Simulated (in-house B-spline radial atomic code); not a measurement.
Orbital energies and mean radii along the 101-electron series, configuration [Rn] 5f14 6d1. The effective charge is n√(-2ε), a non-relativistic measure. Computed with a B-spline radial code for spherical atoms: non-relativistic Hartree-Fock, average of the configuration, point nuclei.

For ions that NIST doesn't list, the configuration is carried over from the isoelectronic series.

This level leaves out relativity, spin-orbit splitting included, which matters for heavy ions.

```json
{"ion": "Fl13+", "Z": "114", "energy of 5f (Eh)": "-12.862", "mean radius of 5f (bohr)": "0.63545", "energy of 6s (Eh)": "-11.258", "mean radius of 6s (bohr)": "1.0563", "effective charge of 5f": "25.36"}
{"ion": "Mc14+", "Z": "115", "energy of 5f (Eh)": "?", "mean radius of 5f (bohr)": "?", "energy of 6s (Eh)": "?", "mean radius of 6s (bohr)": "?", "effective charge of 5f": "?"}
{"ion": "Lv15+", "Z": "116", "energy of 5f (Eh)": "-15.542", "mean radius of 5f (bohr)": "0.60584", "energy of 6s (Eh)": "-13.294", "mean radius of 6s (bohr)": "1.0086", "effective charge of 5f": "27.876"}
{"ion": "Ts16+", "Z": "117", "energy of 5f (Eh)": "?", "mean radius of 5f (bohr)": "?", "energy of 6s (Eh)": "?", "mean radius of 6s (bohr)": "?", "effective charge of 5f": "?"}
{"ion": "Og17+", "Z": "118", "energy of 5f (Eh)": "-18.404", "mean radius of 5f (bohr)": "0.57934", "energy of 6s (Eh)": "-15.457", "mean radius of 6s (bohr)": "0.96569", "effective charge of 5f": "30.335"}
```

(1) Fill in the row of Mc14+.

(2) Fill in the row of Ts16+.

(3) How does the screening of 5f change?

Results:

(1) energy of 5f (Eh): -14.179; mean radius of 5f (bohr): 0.62022; energy of 6s (Eh): -12.26; mean radius of 6s (bohr): 1.0318; effective charge of 5f: 26.626.

(2) energy of 5f (Eh): -16.95; mean radius of 5f (bohr): 0.59224; energy of 6s (Eh): -14.36; mean radius of 6s (bohr): 0.9866; effective charge of 5f: 29.112.

(3) Z less the effective charge goes from 88.64 at Z = 114 to 87.66 at Z = 118.

Run times: 5 timed runs behind this took 0.1 to 0.16 s of wall time each (median 0.16 s), on one thread (processor not recorded).
